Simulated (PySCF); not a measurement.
## Cost against result

Saddle point of CH8BNS, closed shell (CH₅N ([CH3][NH2]) + BH₃S ([BH2][SH]) → CH₆BN ([BH2][NH][CH3]) + H₂S; bonds formed: S2–H5; dative contacts that become bonds: B1–N6; bonds broken: B1–S2, H5–N6), PBE0-D4/def2-TZVP structure:

```
12
angstrom
B -1.1216 -0.4554 -0.1496
S -0.5985 -1.3865 1.7812
H -0.8196 -1.2800 -0.9663
H -2.2818 -0.2146 0.0337
H -0.0757 -0.0605 1.3519
N -0.1842 0.7191 0.0281
C 1.0506 0.7708 -0.7317
H 0.5011 -2.0282 1.3549
H -0.6395 1.6188 0.0836
H 1.6039 -0.1609 -0.5872
H 0.8801 0.8856 -1.8084
H 1.6849 1.5920 -0.3901
```

Barriers are electronic and count from the start structure reached by relaxing down the imaginary mode.

PySCF 2.14 with density fitting (its default auxiliary sets; JK sets also for MP2 and CCSD(T)); basis: as named in each row; cores frozen in the correlated methods. B3LYP uses VWN-RPA correlation. Extrapolation: Hartree–Fock as exp(−7.88 √X), correlation as X^−2.97.

Times are rough, for one single point on 4 threads of a shared host (Arm Neoverse V2).

The estimate by CCSD(T) at an estimated basis limit (MP2 extrapolated from triple and quadruple zeta, plus CCSD(T) − MP2 in triple zeta) is 34.46 kcal/mol.

| method | basis | time (s) | barrier (kcal/mol) | method less estimate |
| --- | --- | --- | --- | --- |
| HF | STO-3G | under 1 | 41.71 | 7.25 |
| B3LYP-D4 | 6-31G | 3 | 35.91 | 1.45 |
| PBE0-D4 | def2-SVP | 5 | 30.35 | -4.11 |
| PBE-D4 | def2-SVP | 6 | 26.10 | -8.36 |
| MP2 | def2-QZVPP | 8 | 33.80 | -0.66 |
| SPW92 | def2-TZVPP | 13 | 26.53 | -7.93 |
| PBE-D4 | def2-TZVPP | 17 | 27.78 | -6.68 |
| PBE0-D4 | def2-TZVPP | 17 | 31.75 | -2.71 |
| B3LYP-D4 | def2-TZVPP | 17 | 31.30 | -3.16 |
| BHLYP-D4 | def2-TZVPP | 17 | 35.79 | 1.33 |
| CCSD(T) | def2-SVP | 42 | 33.81 | -0.65 |
| r2SCAN-D4 | def2-TZVPP | 43 | 30.31 | -4.16 |
| wB97M-V | def2-TZVPP | 230 | 33.59 | -0.87 |
| CCSD(T) | def2-TZVPP | 1000 | 34.37 | -0.09 |

All methods are single points on the PBE0-D4 structures.

The T1 diagnostic stays at or below 0.012.

Labels in which every atom is bracketed show which atoms are joined, not bond orders.
